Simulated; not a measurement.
Reactions of `C=CCCC=C`.

Program: an electronic-structure code. Geometries: PBE0-D4/def2-TZVP. ΔE: electronic, gas phase. CBS: MP2 limit from def2 TZ/QZ plus the TZ coupled-cluster correction, frozen cores. This one scheme is used for every species, atoms too. Open shells (•) are unrestricted, without spin–orbit coupling. Spin–orbit coupling would lower the free atoms: a little for C. Bonds to Se are less sure, by a few kJ/mol each and by 10 to 20 or more in all where they break to atoms, as the def2 sets lack core-valence functions. Scalar relativity is left out up to krypton. Each species was taken in one conformer, which may not be the lowest.

```
                                                       reaction  HF/CBS(def2) (eV)  MP2/CBS(def2) (eV)
                            `C=CCCC=C` + H₂O → `C=CCO` + `C=CC`               0.29                0.61
                                      `C=CCCC=C` → 6 C• + 10 H•              52.33               70.04
`C=CCCC=C` + `BN[SiH2][SiH3]` → `BN(C=C)[SiH2][SiH3]` + `C=CCC`               0.23                0.11
                                       `C=CCCC=C` → `CC1C=CCC1`              -0.65               -0.97
                                         `C=CCCC=C` → `C#CCCCC`               0.44                0.26
               `C=CCCC=C` + `N=C[SeH]` → `C=C[Se]C=N` + `C=CCC`               0.11               -0.01
                              `C=CCCC=C` + H₂ → `C=CCC` + `C=C`              -0.77               -0.43
                                         `C=CCCC=C` → `CCC#CCC`               0.19                0.09
                                      `C=CCCC=C` → `C1CC1C1CC1`               0.70                0.29
                                       `C=CCCC=C` → `CC1CC=CC1`              -0.66               -0.96
```

**Question.** Give the CCSD(T)/CBS values in the same order. (Best estimate.)

**Answer.** The calculation gave: 0.53, 69.18, 0.12, -0.84, 0.40, 0.03, -0.50, 0.25, 0.52, -0.85 eV.

Largest T1 diagnostic: 0.014, for `BN(C=C)[SiH2][SiH3]`.

Wall-clock times of runs on species here (2 to 16 atoms): PBE0-D4/def2-TZVP relaxation (16 runs), 0.15 to 47 s each on 2 to 4 threads, plus one NVIDIA H100 GPU for 7 of the runs; PBE0-D4/def2-TZVP vibrational analysis (15 runs), 0.15 s to 3.6 min each on 2 to 4 threads, plus one NVIDIA H100 GPU for 7 of the runs. They ran on various AMD EPYC and Arm Neoverse processors (where recorded). Some hosts and some GPUs were shared, so the times are rough. The program was a development build.
